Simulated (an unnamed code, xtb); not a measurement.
**Isomers of C7H5N in order of energy**

4 gas-phase structures of C7H5N, from a drawn sample of its isomers (lower ones may exist). Each was relaxed with GFN2-xTB:

A. `C=C/C=C\C#CC#N`, a singlet
B. `C#CC1=C(C#N)CC1`, a singlet
C. `N#Cc1ccccc1`, a singlet
D. `N#CC=C1C=CC=C1`, a singlet

Problem. Which do you expect lowest at r2SCAN-D4/def2-SVP, and how would the others follow?

Solution. Calculated order at r2SCAN-D4/def2-SVP: C (0.0), D (153.8), A (287.6), B (331.8) kJ/mol.

Energies above the lowest of each column, in kJ/mol; the last columns are at PBE0-D3(BJ)/def2-SVP geometries and were run for some of them only (a dash: not run or not comparable):

| structure | GFN2-xTB | HF/STO-3G | r2SCAN-D4/def2-SVP | PBE0-D3(BJ)/def2-SVP | CCSD(T)/def2-SVP + ΔMP2/def2-TZVPP |
| --- | --- | --- | --- | --- | --- |
| C | 0.0 | 0.0 | 0.0 | 0.0 | 0.0 |
| D | 132.2 | 186.3 | 153.8 | 154.1 | 138.2 |
| A | 268.5 | 369.9 | 287.6 | 303.6 | 272.0 |
| B | 253.1 | 309.9 | 331.8 | – | – |

Every level run on C puts it lowest or level with the lowest. Flexible structures stand in one conformer each, not always the lowest. Frequencies (GFN2-xTB) were run for A, C, D alone. ΔMP2 is the change of the MP2 energy from the smaller to the larger basis.

Over these structures GFN2-xTB departs from r2SCAN-D4/def2-SVP by 24.4 kJ/mol on average once a common shift is removed. The r2SCAN-D4/def2-SVP energy: about 2.8 s on a shared host. (unnamed code, xtb 6.7.1.)

Hardware for the timed run behind this: 4 threads of Arm Neoverse N1. The machine was shared, and the unnamed code was a development build.
